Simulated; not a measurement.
Reactions of `N=C(O)CCO`.

Isolated molecules relaxed with PBE0-D4/def2-TZVP; ΔE leaves out vibrations. CCSD(T)/CBS adds triple-zeta CCSD(T) − MP2 to the extrapolated MP2 energy (def2 sets, frozen cores). This one scheme is used for every species. Functionals use def2-TZVPP. For As, Br outer-core shells are correlated without core-valence functions, which leaves a few kJ/mol of doubt a bond. Scalar relativity is left out up to krypton. Each species was taken in one conformer, which may not be the lowest.

```json
{"reaction": "`N=C(O)CCO` + arsine → `OCC[AsH2]` + `N=CO`", "CCSD(T)/CBS(def2) (kJ/mol)": "18"}
{"reaction": "`N=C(O)CCO` + `C=N` → `C=NC(=N)O` + ethanol", "CCSD(T)/CBS(def2) (kJ/mol)": "?"}
{"reaction": "`N=C(O)CCO` + HCl → `N=C(O)Cl` + ethanol", "CCSD(T)/CBS(def2) (kJ/mol)": "41"}
{"reaction": "`N=C(O)CCO` + `PS` → `OCSP` + `CC(=N)O`", "CCSD(T)/CBS(def2) (kJ/mol)": "6"}
{"reaction": "`N=C(O)CCO` + HBr → `N=C(O)CBr` + CH₃OH", "CCSD(T)/CBS(def2) (kJ/mol)": "?"}
{"reaction": "`N=C(O)CCO` + silanol → `OCCO[SiH3]` + `N=CO`", "CCSD(T)/CBS(def2) (kJ/mol)": "63"}
{"reaction": "`N=C(O)CCO` + `NC=C=O` → `O=C=CNCO` + `CC(=N)O`", "CCSD(T)/CBS(def2) (kJ/mol)": "20"}
```

Q: Fill in the missing values. (Estimate.)

A: the program gave: `N=C(O)CCO` + `C=N` → `C=NC(=N)O` + ethanol: +5.4 kJ/mol; `N=C(O)CCO` + HBr → `N=C(O)CBr` + CH₃OH: +35.0 kJ/mol.

Largest T1 diagnostic: 0.015, for `NC=C=O`.

Wall-clock times of runs on species here (2 to 13 atoms): PBE0-D4/def2-TZVPP single point (19 runs), 0.2 to 7 s each; CCSD(T)/def2-TZVPP single point (19 runs), 0.25 s to 6.6 min each. They ran on 2 to 4 threads of various AMD EPYC, Arm Neoverse and Intel Xeon processors (where recorded). Some hosts were shared with other jobs. The program was a development build.
